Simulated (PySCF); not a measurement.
Mean harmonic wavenumber (cm⁻¹) of eight silicon and germanium compounds: PBE-D3(BJ) beside B3LYP-D3(BJ), computed with PySCF for isolated molecules in the bases named; differences from unrounded values. The eight are the first of their class met in an unordered collection, after screening for sound electronic states; none was chosen by its value. Each level has its own optimised geometry.

```
molecule                                                                 basis  B3LYP-D3(BJ)  PBE-D3(BJ)  difference
--------------------------------------------------------------------  --------  ------------  ----------  ----------
silyloxysilylformaldehyde (CH6O2Si2), SMILES O=C[SiH2]O[SiH3]         def2-SVP          1058        1022         -36
CH₃Cl₂FOSi, SMILES CO[Si](F)(Cl)Cl                                    def2-SVP          1034        1005         -29
C₃H₇FSi₂, SMILES C#C[SiH2][C@H](F)[SiH3]                              def2-SVP          1075        1039         -35
C2H4ClFOSi, SMILES CC(=O)[Si@@H](F)Cl                                 def2-SVP          1092        1059         -34
chloro(chlorosilyloxy)silane (Cl₂H₄OSi₂), SMILES [SiH2](O[SiH2]Cl)Cl  def2-SVP           911         880         -31
C2H9FOSi2, SMILES OCC[SiH2][SiH2]F                                    def2-SVP          1218        1183         -35
C4H8OSi, SMILES C(=O)CC([SiH3])=C                                     def2-SVP          1271        1231         -40
C4H5ClSi, SMILES C([Si@H](C#C)Cl)=C                                   def2-SVP          1178        1143         -35
```

PBE-D3(BJ) lies below B3LYP-D3(BJ) in 8 and above it in 0 of the eight; the mean signed difference is -34 and the largest -40 cm⁻¹.
